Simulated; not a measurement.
Np46+, 47 electrons, occupied as [Kr] 4d10 4f1 (the NIST ground configuration).

Method: Dirac Kohn-Sham, PBE, spin-unpolarised, spherical densities, point nucleus; open shells are shared between the two j in proportion to 2j + 1; computed with a radial shooting solver on a logarithmic mesh with Libxc functionals.

Energy parts (eV):
total: -748628.83
kinetic: 932745.44
electron-nucleus: -1840134.73
Hartree: 169690.62
exchange-correlation: -10930.17

Orbitals (lengths in bohr, moments of r in powers of bohr; r(90%) holds 90 % of the orbital's charge):
orbital      occ.  eigenvalue (eV)      <r>       <r^4>  <1/r>  r(90%)
1s1/2           2        -121035.7  0.01342   1.843e-07  125.6  0.0249
2s1/2           2        -24399.89  0.05555  0.00002489  31.79  0.0880
2p1/2           2        -23602.85  0.04493  0.00001421  31.65  0.0762
2p3/2           4        -19560.94  0.05531  0.00002734  23.07  0.0899
3s1/2           2        -7720.525   0.1439   0.0008594  11.62   0.212
3p1/2           2        -7364.800   0.1351   0.0007267  11.50   0.204
3p3/2           4        -6416.879   0.1531    0.001153  9.243   0.229
3d3/2           4        -5865.973   0.1320   0.0007221  9.123   0.205
3d5/2           6        -5674.656   0.1373   0.0008224  8.675   0.211
4s1/2           2        -3321.866   0.2971     0.01391  5.320   0.423
4p1/2           2        -3162.487   0.2931     0.01364  5.223   0.422
4p3/2           4        -2870.668   0.3219     0.01952  4.452   0.461
4d3/2           4        -2624.618   0.3106     0.01804  4.320   0.454
4d5/2           6        -2566.737   0.3185     0.01978  4.165   0.465
4f5/2    0.428571        -2269.410   0.2903     0.01442  3.975   0.433
4f7/2    0.571429        -2251.862   0.2937     0.01500  3.918   0.437

The highest occupied level is 4f7/2 at -2251.9 eV. Summed over all electrons, <r^2> = 2.541 bohr^2, which gives a Langevin (diamagnetic) susceptibility term of -2.01 x 10^-6 cm^3/mol.

Timing: the run behind this needed 0.14 s of wall time on one thread (processor not recorded).
